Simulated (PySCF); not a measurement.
Geometry:
```tsv
atom	x (Å)	y (Å)	z (Å)
Cu1	0.022	0.004	-1.759
N2	0.012	-0.013	0.214
C3	-1.098	0.316	0.887
C4	-1.157	0.318	2.275
C5	-0.018	-0.036	2.994
C6	1.137	-0.378	2.294
C7	1.108	-0.353	0.905
H8	-1.969	0.589	0.284
H9	-2.084	0.594	2.779
H10	-0.030	-0.045	4.086
H11	2.053	-0.663	2.813
H12	1.991	-0.615	0.316
Si13	0.005	0.049	-4.026
H14	1.308	0.460	-4.669
H15	-0.998	1.004	-4.630
H16	-0.317	-1.266	-4.696
```

How the numbers were obtained: geometry from PBE0-D3(BJ)/def2-SVP, σ from GIAO-B3LYP/pcSseg-1 (pcSseg-2 on Cu), in PySCF 2.14 (averaged over atoms made equivalent by symmetry, fast rotation or ring inversion, no relativistic terms, no solvent, one computed conformer).

Referencing at the same level of theory: TMS for $^{13}$C (σref 179.24) and $^{1}$H (σref 31.38) and $^{29}$Si (σref 337.86); $^{15}$N (σref 263.54) against NH3.

```
      atoms    nucleus  count  δ (ppm)
         N2   $^{15}$N      1        ?
     H8/H12    $^{1}$H      2        ?
       Si13  $^{29}$Si      1   -133.6
      C3/C7   $^{13}$C      2        ?
         C5   $^{13}$C      1    145.2
H14/H15/H16    $^{1}$H      3     2.78
        H10    $^{1}$H      1     7.82
      C4/C6   $^{13}$C      2    131.5
     H9/H11    $^{1}$H      2     7.39
```

Task: Estimate the values marked ?.

Result: 
- C3/C7: 155.2 ppm, carbon bonded to C, N, H
- H8/H12: 8.50 ppm, hydrogen on a carbon bonded to C, N
- N2: 300.8 ppm, nitrogen bonded to 2 C, Cu

Shifts are as computed, not scaled to solution data. Of 1309 compounds with measured shifts, 239 miss one by over three times the rms of a fit or turn the order of signals round; such compounds aren't used in these exercises. Experimental scales use liquid or dissolved standards, which lie at an offset from isolated NH3 (liquid NH3: subtract about 20 ppm). Unscaled 15N shifts of sp2 nitrogen come out 20 to 40 ppm too high even then.

The B3LYP/pcSseg-1 Cu:pcSseg-2 NMR shielding run behind this (16 atoms in its input) took 54 s of wall time on one thread of Arm Neoverse V1, with a peak memory of 1.2 GiB. The host was shared with other jobs, which can slow a run.
